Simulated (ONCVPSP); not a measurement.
## Plane-wave convergence, ONCV potential for rubidium

ONCVPSP 4.0.1 input, shortened (lines: element, Z, core and valence counts, functional; n l f; lmax; l rc ep ncon nbas qcut; lloc lpopt rc5 dvloc0; l nproj debl; icmod fcfact rcfact), PBE, scalar-relativistic:

```
  Rb 37.00    6    3        4      upf
    1    0    2.00
    2    0    2.00
    2    1    6.00
    3    0    2.00
    3    1    6.00
    3    2   10.00
    4    0    2.00
    4    1    6.00
    5    0    1.00
    2
    0    2.50    0.00    4    7    5.90
    1    1.85    0.00    4    8    4.30
    2    2.50    0.18    4    8    3.40
    4    5    1.65    0.00
    0    2    3.40
    1    2    3.30
    2    3    3.60
    1    0.25    0.00
```

For each optimised wave give the share of its norm inside rc, the residual kinetic energy above qcut (Ha) and the cutoffs (Ha) for errors of 10, 1, 0.1 and 0.01 mHa per electron.

```
         wave  norm inside rc  residual KE  10 mHa  1 mHa  0.1 mHa  0.01 mHa
           4s           0.960      4.0e-08     5.3    8.8     11.2      13.2
           5s           0.045      2.2e-08     1.7    6.8     10.1      12.6
           4p           0.639      4.6e-04     4.7    6.8     45.6      60.1
p projector 2           0.125      3.9e-03     7.2   13.3     63.8      77.6
d projector 1           0.204      2.0e-03     4.2    7.0     31.8      38.2
d projector 2           0.201      4.8e-01    10.1   41.6     49.2      61.1
d projector 3           0.129      1.7e+00    12.7   21.0     42.8      62.5
```

The occupied waves need 8.8 Ha and 46 Ha for 1 and 0.1 mHa. The cutoffs count occupied waves only; projector 2 of the d channel, the hardest unoccupied one, needs 42 Ha at the loose tolerance.

Timing: the ONCVPSP run behind this took 4.3 s on one thread (processor not recorded).
